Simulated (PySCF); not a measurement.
## Dipole response of At⁺ (astatine, charge +1)

[Xe] 4f14 5d10 6s2 6p4, high-spin 3P determinant. Computed with PySCF 2.14 in aug-cc-pwCVTZ-DK3, with scalar relativity by spin-free X2C-1e. Coupled (time-dependent) response in atomic units; α is the mean over directions.

| method | mean α (bohr³) | α xx, yy, zz | C₆ (like pair) | S(−4) |
| --- | --- | --- | --- | --- |
| PBE | 24.56 | 23.49, 26.69, 23.49 | 246.6 | 110.8 |

S(−4) is the Cauchy moment in α(ω) = α(0) + S(−4) ω² + …

Spin-orbit coupling is absent.

α(iu) at PBE:

```tsv
u (hartree)	α(iu) (bohr³)
0	24.56
0.0500	24.29
0.100	23.51
0.200	20.95
0.300	17.91
0.500	12.69
0.750	8.574
1.00	6.205
1.50	3.804
2.00	2.649
3.00	1.544
5.00	0.7235
```

A single London oscillator, α(iu) = α/(1 + u²/ω²), gives C₆ = (3/4) ω α². Matching the computed C₆ needs ω = 4 × 246.6 / (3 × 24.56²) = 0.545 hartree.

For an ion, C₆ is the dispersion term alone; charge-induced terms of lower order in 1/R come first.

The components differ because the open shell of this determinant is not spherical; for a pure term their mean is the scalar polarisability.

Spin-orbit coupling is strong in this species (close to jj coupling), so the high-spin LS determinant is a model state, not a physical level.

Run time: the PySCF run behind this took 76 s (wall time) on one thread of Arm Neoverse V1. The host was shared with other jobs, which can slow a run. Work shared with other runs, such as the integrals, isn't counted.
